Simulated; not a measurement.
The astatine ion At69+, configuration [Ne] 3s2 3p4 (the NIST ground configuration). Calculated with a radial shooting solver on a logarithmic mesh with Libxc functionals: scalar-relativistic Kohn-Sham, PBEsol, spin-polarised, spherical densities, finite nucleus; open shells are filled with parallel spins first (spin-orbit coupling, left out, can overturn this in heavy ions); Fermi nuclear charge, rms radius 5.5391 fm.

Unscreened Slater integrals over Kohn-Sham orbitals (hartree). They are taken over the spin-up orbitals. Empty in this configuration: 3d.

integral,value
"F0(3p,3p)",5.8176
"F2(3p,3p)",2.8964
"F0(3p,3s)",5.7952
"G1(3p,3s)",3.7601
"F0(3p,2p)",7.7008
"F2(3p,2p)",2.0041
"G0(3p,2p)",0.80968
"G2(3p,2p)",0.89739
"F0(3p,3d)",6.0936
"F2(3p,3d)",2.9162
"G1(3p,3d)",3.0454
"G3(3p,3d)",2.0621
"F0(3s,3s)",5.7879
"F0(3s,2p)",7.5555
"G1(3s,2p)",0.80459
"F0(3s,3d)",6.0815
"G2(3s,3d)",2.4221
"F0(2p,2p)",15.680
"F2(2p,2p)",7.3909
"F0(2p,3d)",8.2878
"F2(2p,3d)",2.5801
"G1(2p,3d)",2.4673
"G3(2p,3d)",1.4230
"F0(3d,3d)",6.5864
"F2(3d,3d)",3.4256
"F4(3d,3d)",2.2215

Derived for the open shells (J is the average intra-shell exchange parameter used in DFT+U). 3p: J = F2/5 = 0.5793 hartree.

Time and hardware: the calculation behind this took 0.17 s on one thread (processor not recorded).
